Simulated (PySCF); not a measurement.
C2H8ClNSi, SMILES C[C@H](N)[SiH2]Cl.

Geometry optimised at B3LYP-D3(BJ)/def2-SVP. The structure was generated by enumeration; whether it is a known compound was not checked. One conformer was computed; it need not be the lowest.

Two levels are set side by side: PBE/def2-TZVP (PySCF) and PBE0/def2-TZVP (PySCF). Same geometry, gas phase. Differences are taken from unrounded values.

```csv
quantity,PBE0
orbital gap (eV),7.27
highest occupied level (eV),-7.06
lowest empty level (eV),0.20
dipole moment (D),2.18
mean polarisability (bohr³),70.9
```

**Question.** What does PBE give, and how far is it from PBE0? (Estimate from the structure and the level; the computed values follow.)

**Answer.** 
| quantity | PBE | PBE minus PBE0 |
|---|---|---|
| orbital gap (eV) | 4.92 | -2.35 |
| highest occupied level (eV) | -5.62 | 1.45 |
| lowest empty level (eV) | -0.70 | -0.90 |
| dipole moment (D) | 2.11 | -0.06 |
| mean polarisability (bohr³) | 73.6 | 2.8 |

PBE's occupied levels lie high since its potential decays too fast outside the molecule; exact exchange lowers them and widens the gap. PBE's more diffuse valence density responds more strongly to a field. Differences between two approximate levels are no errors against the true value.

Rough cost on one machine, each run with all the roots and properties that it gave: PBE0 against PBE within a factor of 2.
